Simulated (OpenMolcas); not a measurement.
## Pa3+: moving or changing the point charges

Pa3+ among 6 point charges of -1 e arranged as a tetragonal octahedron (D4h), 2.48 Å from the ion, with the axial distance 2.133 Å.
```
   2.4800    0.0000    0.0000  -1.00
   0.0000    2.4800    0.0000  -1.00
  -2.4800    0.0000    0.0000  -1.00
   0.0000   -2.4800    0.0000  -1.00
   0.0000    0.0000    2.1328  -1.00
   0.0000    0.0000   -2.1328  -1.00
```

```json
{
  "Program": "OpenMolcas 26.06",
  "Method": "SS-CASPT2, IPEA 0.25 Eh, imaginary shift 0.1 Eh (closed shells correlated: 6s 6p)",
  "Basis": "ANO-RCC-VDZP [8s7p5d3f1g]",
  "Scalar Hamiltonian": "DKH2, point nucleus",
  "Active space": "2 electrons in 7 orbitals (5f)",
  "State averaging": "2S+1 = 3 even, 21 roots; 2S+1 = 1 even, 27 roots kept (CI in the orbitals of an earlier block)",
  "Spin-orbit coupling": "state interaction with AMFI integrals over the reference wave functions"
}
```

Runs around this geometry, states (labels of D4, the rotations of D4h). Energies in cm-1 above the lowest state or level, χT in cm3 K/mol.

```csv
R (Å),q (e),Ground state,First state of that spin,First gap with spin-orbit (degeneracies),Width of lowest J,χT at 300 K
2.48,-0.5,3E,3A2 780,"13 (1, 1)",1370,1.438
2.48,-1,3E,3A2 1280,"54 (1, 1)",2703,1.316
2.59,-1,3E,3A2 1250,"45 (1, 1)",2343,1.347
2.91,-1,3E,3A2 1050,"16 (1, 1)",1554,1.428
```

Taking the width of the lowest J multiplet as R^-n, n = -ln(1554 / 2703) / ln(2.91 / 2.48) = 3.5 between the shortest and longest distance.

Scaling the charges by -0.5 / -1 = 0.50 scales the width of the lowest J multiplet by 1370 / 2703 = 0.51; with fixed orbitals a first-order splitting would follow the charge.

Roots that are degenerate in the reference are averaged as groups; the widest CASPT2 spread within a group is 270 cm-1 (the 3-fold group of multiplicity 3 near 4380 cm-1 above the lowest state of its run, R = 2.91, q = -1). Shifts and gaps below about the spread of the groups concerned are not significant. Over all roots computed the reference weight is 0.85 to 0.94 in R = 2.48 in q = -0.5, 0.84 to 0.94 in R = 2.91 in q = -1; the roots of lowest weight are the least certain, and an intruder state may touch them. Point charges carry no covalency, so the field is a model and not that of real ligands. A group larger than the point group allows holds several states that coincide in this model. No measured value stands beside these numbers.

Timing: 4 timed runs behind this needed 13 to 18 s of wall time each, on one thread of Arm Neoverse V1 (where recorded). Launch command: `OMP_NUM_THREADS=1 MOLCAS_MEM=2252 MOLCAS_PROJECT=a pymolcas a.inp > a.log`. Some hosts were shared, so the times are rough.
